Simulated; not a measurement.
Calculated with an electronic-structure code (gas phase, PBE0-D4/def2-TZVP geometries, no zero-point term in ΔE). CCSD(T)/CBS is the MP2 limit (def2-TZVPP, def2-QZVPP) plus CCSD(T) − MP2 in def2-TZVPP, frozen cores. This one scheme is used for every species. Functionals use def2-TZVPP. B3LYP here is the variant with VWN-RPA as its local correlation; programs differ in this. Each species was taken in one conformer, which may not be the lowest.

Consider the substitution at a C–Si bond: `O=C[SiH2]F` + `COCO` → `COCOC=O` + `F[SiH3]`.

```tsv
level	ΔE (eV)
PBE-D4	-0.59
B3LYP-D4	-0.59
B2PLYP	-0.61
SCS-MP2/def2-TZVPP	-0.59
```

Question: What does CCSD(T)/CBS give? (Best estimate.)

Answer: The calculation gave: -0.53 eV. The listed levels differ from it by -0.06, -0.06, -0.08, -0.06 eV.

Largest T1 diagnostic among the species: 0.014.

In def2-TZVPP, CCSD(T) changes the Hartree–Fock value by +0.10 eV (the triples alone add −0.02 eV) and MP2 changes it by +0.07 eV.

CCSD(T)/CBS has its own doubt, a few kJ/mol and more with outer-core shells, so smaller differences from it don't rank the levels.

Wall times of runs on species here (5 to 12 atoms): PBE-D4/def2-TZVPP single point (4 runs), 0.65 to 2.5 s each; PBE0-D4/def2-TZVP vibrational analysis (3 runs), 7.5 s to 3.2 min each. They ran on 2 to 4 threads of AMD EPYC 7B13 or AMD EPYC 7R13 (where recorded). Some hosts were shared, and the program was a development build.
